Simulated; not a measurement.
Program: an electronic-structure code. Geometries: PBE0-D4/def2-TZVP. ΔE: electronic, gas phase. CBS: MP2 limit from def2 TZ/QZ plus the TZ coupled-cluster correction, frozen cores. Functionals use def2-TZVPP. B3LYP here is the variant with VWN-RPA as its local correlation; programs differ in this. For Ga outer-core shells are correlated without core-valence functions, which leaves a few kJ/mol of doubt a bond. Scalar relativity is left out up to krypton. One conformer a species, not always the lowest.

Consider the formal exchange of groups at a Ga–Si bond: `C[SiH](N)[GaH2]` + `C1=NC1` → `[GaH2][C]1=NC1` + `C[SiH2]N`.

```
             level  ΔE (kJ/mol)
            PBE-D4         -3.8
             B3LYP        -14.3
             BHLYP        -17.4
SCS-MP2/def2-QZVPP        -22.9
```

(1) What does CCSD(T)/CBS give? (An estimate is asked.)

Largest T1 diagnostic among the species: 0.013.

Results:

(1) The program gave: -14.7 kJ/mol. The listed levels differ from it by 10.9, 0.4, -2.7, -8.2 kJ/mol.

Leaving LDA and LC-ωPBE aside and taking each functional with its dispersion term where it has one, the values, not all of them listed here, spread over 13.8 kJ/mol, from B2PLYP to PBE-D4. From BLYP to BHLYP (50 % exact exchange), in def2-TZVPP and without D4, ΔE moves by −3.6 kJ/mol. The D4 term adds +3.5 kJ/mol with B3LYP and +2.1 kJ/mol with PBE0; it sums over pairs of atoms, weighted by their polarisabilities, and B3LYP, whose exchange is more repulsive, gets the larger term.

CCSD(T)/CBS has its own doubt, a few kJ/mol and more with outer-core shells, so smaller differences from it don't rank the levels.

Wall-clock times of runs on species here (6 to 12 atoms): PBE-D4/def2-TZVPP single point (4 runs), 1.1 to 3.1 s each; LC-wPBE/def2-TZVPP single point (3 runs), 1.1 to 3.4 s each; PBE0-D4/def2-TZVP relaxation (4 runs), 7 to 77 s each; PBE0-D4/def2-TZVP vibrational analysis (4 runs), 30 s to 2.8 min each. They ran on 2 to 4 threads of Arm Neoverse V1 or Intel Xeon at 2.6 GHz (where recorded). Some hosts were shared, and the program was a development build.
